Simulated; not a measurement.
Reactions of CH$_{6}$BClSi (`B[SiH2]CCl`).

Isolated molecules relaxed with PBE0-D4/def2-TZVP; ΔE leaves out vibrations. CBS: MP2 limit from def2 TZ/QZ plus the TZ coupled-cluster correction, frozen cores. This one scheme is used for every species. Elements past krypton have def2 core potentials. For Ge, Sb outer-core shells are correlated without core-valence functions, which leaves a few kJ/mol of doubt a bond. Scalar relativity is left out up to krypton. Each species was taken in one conformer, which may not be the lowest. Close contacts that the SMILES don't draw, and that count in the energies: Cl···B 2.22 Å in `B[SiH2]CCl`.

**Question.** Order these by ΔE at CCSD(T)/CBS, lowest first. (Best estimate.)
A. `B[SiH2]CCl` + `[CH3][GeH]([CH3])[Cl]` → `ClC[SiH2]Cl` + `[BH2][GeH]([CH3])[CH3]`
B. `B[SiH2]CCl` + CH₃SH → `B[SiH2]CS` + `CCl`
C. `B[SiH2]CCl` + `[SbH3]` → `ClC[SiH2][SbH2]` + BH₃
D. `B[SiH2]CCl` → `CB[SiH2]Cl`
E. `B[SiH2]CCl` + H₂S → `S[SiH2]CCl` + BH₃
F. `B[SiH2]CCl` → `BC([SiH3])Cl`

**Answer.** D (-180.0 kJ/mol), E (-78.0 kJ/mol), C (-56.0 kJ/mol), F (-40.9 kJ/mol), A (-17.8 kJ/mol), B (-1.1 kJ/mol).

Largest T1 diagnostic: 0.014, for `[SbH3]`.

Wall-clock times of runs on species here (3 to 13 atoms): PBE0-D4/def2-TZVP relaxation (14 runs), 0.6 s to 1.9 min each; PBE0-D4/def2-TZVP vibrational analysis (12 runs), 2.9 s to 4.4 min each. They ran on 2 to 4 threads of various Arm Neoverse and Intel Xeon processors (where recorded). Some hosts were shared with other jobs. The program was a development build.
